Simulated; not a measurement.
Reactions of C2H7GaS, SMILES `CC[S][GaH2]`.

Computed with an electronic-structure code on PBE0-D4/def2-TZVP structures; ΔE is electronic, products minus reactants. CCSD(T)/CBS adds triple-zeta CCSD(T) − MP2 to the extrapolated MP2 energy (def2 sets, frozen cores). This one scheme is used for every species. Double bonds are as drawn, so ΔE can hold a change between cis and trans. Functionals use def2-TZVPP. Triplets are unrestricted, without spin–orbit coupling. For Ga, Ge outer-core shells are correlated without core-valence functions, which leaves a few kJ/mol of doubt a bond. Scalar relativity is left out up to krypton. One conformer a species, not always the lowest.

```tsv
reaction	r2SCAN-D4 (kJ/mol)	PBE0-D4 (kJ/mol)	MP2/CBS(def2) (kJ/mol)	CCSD(T)/CBS(def2) (kJ/mol)
`CC[S][GaH2]` + `[BH2][GeH]([CH3])[F]` → `[BH2][GeH]([F])[GaH2]` + `CCSC`	101	96	112	106
`CC[S][GaH2]` + `N/C=C/C=O` → `CN/C=C/C=O` + `C[S][GaH2]`	30	30	36	34
`CC[S][GaH2]` + `[SiH3][SiH2]S` → `[SiH3][SiH2][S][GaH2]` + `CCS`	-5	-8	-8	-7
`CC[S][GaH2]` + `C#C[SiH](F)F` → `C#C[Si](F)(F)[GaH2]` + `CCS`	101	93	113	104
`CC[S][GaH2]` + H₂S → `[SH][GaH2]` + `CCS`	-4	-3	0	-1
`CC[S][GaH2]` + `NN` → `CCNN` + `[SH][GaH2]`	2	4	10	6
`CC[S][GaH2]` → `[CH2]` (triplet) + `C[S][GaH2]`	417	438	456	442
`CC[S][GaH2]` + PH₃ → `[PH2][GaH2]` + `CCS`	52	49	56	54
`CC[S][GaH2]` + H₂ → `C[S][GaH2]` + CH₄	-65	-64	-57	-61
`CC[S][GaH2]` + `CBN` → `CB[NH][GaH2]` + `CCS`	68	68	61	60
```

Largest T1 diagnostic: 0.016, for `N/C=C/C=O`.

Wall times of runs on species here (2 to 13 atoms): PBE0-D4/def2-TZVPP single point (23 runs), 0.05 to 6 s each; PBE0-D4/def2-TZVP vibrational analysis (21 runs), 0.15 s to 3.6 min each. They ran on 2 to 4 threads of various AMD EPYC, Arm Neoverse and Intel Xeon processors (where recorded). Some hosts were shared, so the times are rough. The program was a development build.
